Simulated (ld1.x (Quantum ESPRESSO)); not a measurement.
**LDA (PZ) TM dataset for lanthanum (La), scalar-relativistic all-electron reference.**

| Property | Result |
| --- | --- |
| Element | lanthanum |
| Generator | ld1.x (Quantum ESPRESSO) 7.5 |
| Type | norm-conserving Troullier–Martins (Kleinman–Bylander form) |
| Functional | LDA (PZ) |
| Relativity | scalar-relativistic |
| Frozen core | [Kr] |
| Valence charge | 21 |
| Reference configuration | 4d10 4f0 5s2 5p6 5d1 6s2 6p0 |
| Partial waves | 5s (bound): rc 1.40 bohr; 4d (bound): rc 1.00 bohr; 4f (bound, empty): rc 1.70 bohr; 5p (bound): rc 3.00 bohr |
| Local potential | the p channel |
| Core correction | Bessel-smoothed model core inside 0.80 bohr |

Occupied shells without a wave of their own: 5d, 6s. They enter only through the test configuration that unscreens the potential, and ld1.x also counts them in the model core charge.

All-electron outer shells of the reference configuration (LDA (PZ), scalar-relativistic, ld1.x):

```json
{"shell": "4s", "level (eV)": "-265.78", "outermost node (bohr)": "0.34", "outermost maximum (bohr)": "0.61"}
{"shell": "4p", "level (eV)": "-199.60", "outermost node (bohr)": "0.34", "outermost maximum (bohr)": "0.63"}
{"shell": "4d", "level (eV)": "-103.83", "outermost node (bohr)": "0.32", "outermost maximum (bohr)": "0.68"}
{"shell": "5s", "level (eV)": "-39.06", "outermost node (bohr)": "0.77", "outermost maximum (bohr)": "1.41"}
{"shell": "5p", "level (eV)": "-22.48", "outermost node (bohr)": "0.83", "outermost maximum (bohr)": "1.58"}
{"shell": "4f", "level (eV)": "-4.58", "outermost node (bohr)": "–", "outermost maximum (bohr)": "0.75"}
{"shell": "6s", "level (eV)": "-3.82", "outermost node (bohr)": "1.86", "outermost maximum (bohr)": "3.74"}
{"shell": "5d", "level (eV)": "-3.21", "outermost node (bohr)": "0.95", "outermost maximum (bohr)": "2.24"}
{"shell": "6p", "level (eV)": "-1.41", "outermost node (bohr)": "2.20", "outermost maximum (bohr)": "4.93"}
```

Q: Is a potential produced?

A: No. ld1.x (Quantum ESPRESSO) 7.5 stopped with "run_pseudo: Errors in PS-KS equation": the pseudo-atom solver did not find the valence states with the expected number of nodes, which is the usual sign of a ghost state. Before that it printed "Warning: n=3, l=2 expected 0 nodes, found 1".

The calculation behind this lasted 1.3 s of wall time on one thread (processor not recorded).
